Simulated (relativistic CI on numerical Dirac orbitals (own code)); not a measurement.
**Np⁴⁺: 6p photoemission**

Computed with this model: Dirac-Coulomb-Breit CI, KLI orbitals optimised for each configuration, model QED (radiative potential, 1s self-energy scaled to tabulated hydrogen-like ionisation energies), multiplet model of photoemission in the sudden approximation, unscaled Slater integrals; configurations [Rn] 5f3 → [Xe] 4f14 5d10 5f3 6s2 6p5; 300 K; Lorentzian 1.12 eV and Gaussian 0.5 eV FWHM. Energies are those of the free ion, without screening or charge transfer. The energies are binding energies and can lie tens of eV above those of solids. S is read from ⟨S²⟩ = S(S + 1).

free ion: ground-state S = 1.41, centroid 65.38 eV. Peaks (eV, height): 61.4 (100), 72.6 (47), 74.2 (27), 75.4 (26).

Strongest unbroadened transitions for free ion:

| Energy (eV) | Relative strength |
| --- | --- |
| 60.05 | 62.1 |
| 60.40 | 54.2 |
| 60.87 | 36.8 |
| 61.30 | 64.2 |
| 61.56 | 53.0 |
| 61.69 | 50.6 |
| 61.77 | 18.2 |
| 62.18 | 4.0 |
| 62.35 | 6.7 |
| 63.07 | 7.0 |
| 63.81 | 5.2 |
| 63.93 | 5.1 |
| 64.28 | 3.9 |
| 72.53 | 100.0 |
| 74.22 | 36.3 |
| 75.05 | 8.0 |
| 75.51 | 33.7 |
| 75.82 | 5.5 |
